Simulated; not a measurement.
Fr3+, 84 electrons, occupied as [Xe] 4f14 5d10 6s1.75 6p4 7p0.25 (fractional occupations, a model configuration).

All-electron calculation, scalar-relativistic Kohn-Sham, r2SCAN, spin-unpolarised, spherical densities, finite nucleus; meta-GGA in the generalised Kohn-Sham scheme; Fermi nuclear charge, rms radius 5.6951 fm. Program: a radial shooting solver on a logarithmic mesh with Libxc functionals.

Energy parts (eV):
total: -659842.87
kinetic: 759078.28
electron-nucleus: -1654402.49
Hartree: 247110.37
exchange-correlation: -11629.03

Orbitals (lengths in bohr, moments of r in powers of bohr; r(max) is where P^2 peaks):
orbital  occ.  eigenvalue (eV)       <r^4>    r(max)      <r>
1s          2        -101458.6   2.627e-07  0.008953  0.01480
2s          2        -18619.62  0.00003692   0.05251  0.06221
2p          6        -15747.14  0.00003198   0.04426  0.05719
3s          2        -4629.165    0.001308    0.1482   0.1604
3p          6        -3816.387    0.001506    0.1496   0.1634
3d         10        -3047.086    0.001161    0.1222   0.1484
4s          2        -1150.790     0.02738    0.3316   0.3501
4p          6        -883.6989     0.03721    0.3516   0.3747
4d         10        -592.4184     0.04829    0.3560   0.3912
4f         14        -276.8029     0.06432    0.3150   0.3972
5s          2        -255.3057      0.5645    0.7050   0.7518
5p          6        -176.4961      0.9421    0.7824   0.8476
5d         10         -88.4572       2.264    0.9048    1.028
6s       1.75         -56.7508       15.16     1.564    1.710
6p          4         -38.3412       32.09     1.858    2.054
6d          0         -19.4276       143.8     2.526    2.928
7s          0         -18.8138       353.0     3.584    3.789
7p       0.25         -14.3774       765.2     4.400    4.646

The highest occupied level is 7p at -14.377 eV. The configuration is held as typed, so some empty levels lie below it. The electron density at the nucleus is 4.457e+06 e/bohr^3 (large components only). The density falls to 0.001 e/bohr^3 at r = 3.89 bohr. Summed over all electrons, <r^2> = 54.81 bohr^2, which gives a Langevin (diamagnetic) susceptibility term of -43.4 x 10^-6 cm^3/mol.

The calculation behind this needed 0.21 s on one thread (processor not recorded).
